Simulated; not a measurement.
Values are calculated unless marked as measured or tabulated.
Trend from Cr3+ to Sg3+: ionisation energy by Delta-SCF between NIST ground configurations, and size. Level of theory: scalar-relativistic Kohn-Sham, PBE, spin-polarised, spherical densities, point nucleus; open shells are filled with parallel spins first (spin-orbit coupling, left out, can overturn this in heavy ions) (a radial shooting solver on a logarithmic mesh with Libxc functionals).

| species | configuration | IE (eV) | NIST (eV) | kind | -e(HOMO) (eV) | outermost | <r> outermost (bohr) | r at 0.001 e/bohr^3 (bohr) |
|---|---|---|---|---|---|---|---|---|
| Cr3+ | [Ar] 3d3 | 49.560 | 49.16 | semi-emp. | 40.413 (3d) | 3d | 1.10 | 2.77 |
| Mo3+ | [Kr] 4d3 | 40.452 | 40.3 | semi-emp. | 33.945 (4d) | 4d | 1.60 | 3.28 |
| W3+ | [Xe] 4f14 5d3 | 38.129 | 38.2 | semi-emp. | 32.117 (5d) | 5d | 1.75 | 3.41 |
| Sg3+ | [Rn] 5f14 6d3 | 35.393 | 35.5 | semi-emp. | 30.032 (6d) | 6d | 1.97 | 3.63 |

Reference values: NIST Atomic Spectra Database (exp. = measured, semi-emp. = semi-empirical, theory = theoretical value adopted there). Open shells are spherical and high-spin; term and fine-structure splittings are not resolved. Spin-orbit splitting is averaged out at the scalar-relativistic level.

Cost: 8 timed runs behind this needed 0.18 to 0.52 s of wall time each (median 0.33 s), on one thread (processor not recorded).
